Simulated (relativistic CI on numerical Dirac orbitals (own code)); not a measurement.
**What each ingredient does to the levels of Po VI**

Base calculation: Dirac-Coulomb-Breit CI, KLI orbitals optimised for each configuration, a model potential for QED, valence Slater integrals scaled by 0.85, P86 correlation energy added to each configuration.

Configurations in the expansion (outside the closed core [Xe] 4f14): 5d¹⁰6s, 5d¹⁰6p, 5d¹⁰6d, 5d⁹6s², 5d¹⁰6f, 5d¹⁰5f, 5d¹⁰7s, 5d⁹6s5f, 5d⁹6s6p, 5d¹⁰7p, 5d⁹6s5g, 5d¹⁰7d, 5d¹⁰8s, 5d¹⁰8p, 5d¹⁰5g, 5d¹⁰8d, 5d¹⁰7f, 5d¹⁰9s, 5d⁹6s6d, 5d¹⁰10s, 5d⁹6s7s, 5d⁹6s7p. Double excitations out of closed p, d and f shells are left out; levels of such configurations are missing from the list, as are those of other unlisted configurations, and high levels can miss mixing partners.

Variants: (1) valence Slater integrals scaled by 0.75; (2) Slater integrals left unscaled; (3) QED terms removed; (4) one mean potential for all configurations. Shifts of the energy above 5d¹⁰6s ²S1/2, in cm⁻¹, for the lowest level and the first level of each name with at least 55 % of one term (blank where a level changes its place among those of its configuration and J or its character, or is not in the variant):

| Level | Base | Δ(1) | Δ(2) | Δ(3) | Δ(4) |
| --- | --- | --- | --- | --- | --- |
| 5d¹⁰6s ²S1/2 | 0 | 0 | 0 | 0 | 0 |
| 5d¹⁰6p ²P°1/2 | 96747 | +621 | -1041 | +527 | +398 |
| 5d¹⁰6p ²P°3/2 | 131233 | +541 | -905 | +507 | +335 |
| 5d⁹6s² ²D5/2 | 191143 | +76 | -125 | -698 | +3039 |
| 5d⁹6s² ²D3/2 | 218822 | +36 | -72 | -764 | +3402 |
| 5d¹⁰6d ²D3/2 | 257279 | -12 | +22 | +581 | +1404 |
| 5d¹⁰6d ²D5/2 | 261526 | +8 | -13 | +575 | +1425 |
| 5d¹⁰5f ²F°5/2 | 272080 | +520 | -946 | +454 | +299 |
| 5d¹⁰5f ²F°7/2 | 272621 | +241 | -436 | +539 | +246 |
| 5d¹⁰7s ²S1/2 | 277271 | +51 | -86 | +381 | +1627 |
| 5d⁹6s6p ⁴F°3/2 | 298066 | +1895 | -2876 | -230 | +5027 |
| 5d⁹6s6p ⁴F°9/2 | 304131 | +1446 | -2178 | -185 | +5128 |
| 5d⁹6s6p ⁴D°1/2 | 307625 | +1068 | -1727 | -196 | +4915 |
| 5d⁹6s6p ⁴D°7/2 | 312102 | +503 | -757 | -183 | +5182 |
| 5d⁹6s6p ²D°5/2 | 312914 | +372 | -581 | -193 | +5170 |
| 5d¹⁰7p ²P°1/2 | 313416 | +160 | -248 | +450 | +2317 |
| 5d⁹6s6p ²P°3/2 | 314706 | +233 | -407 | -198 | +5337 |
| 5d⁹6s6p ²P°1/2 | 316670 | +80 | -217 | -119 | +5309 |
| 5d¹⁰7p ²P°3/2 | 325242 | +77 | -189 | +478 | +2196 |
| 5d⁹6s6p ⁴P°1/2 | 331603 | +1304 | -1855 | -250 | +5650 |
| 5d⁹6s6p ²F°7/2 | 334206 | -1655 | +909 | -200 | +5385 |
| 5d⁹6s6p ²D°3/2 | 369270 | -3432 | +5229 | -242 | +5844 |

At this charge configurations can still be misplaced by up to about 7 % of their energy. Levels and lines within the n = 5 or 6 shells can be off by up to 10 % or somewhat more, and those that change n by about 2 %, since core polarisation is missing. Levels that differ in their count of f electrons can be misplaced by several ten thousand cm⁻¹, since the correlation energy of f electrons is missing or only estimated; rates across such gaps can be off by orders of magnitude.

Ionisation energy from the two ground configurations alone: base 70 eV; QED terms removed 70.07 eV. The NIST ASD value (theoretical) is 69.1 eV.

LS names give the leading component of a level, which can be under half, so a name can repeat, a term be missing and a line seem to break the LS rules.

Timing: 5 timed runs behind this took 1.3 to 4 s of wall time each (median 3.8 s), on one thread of Arm Neoverse N1. The hosts were shared with other jobs.
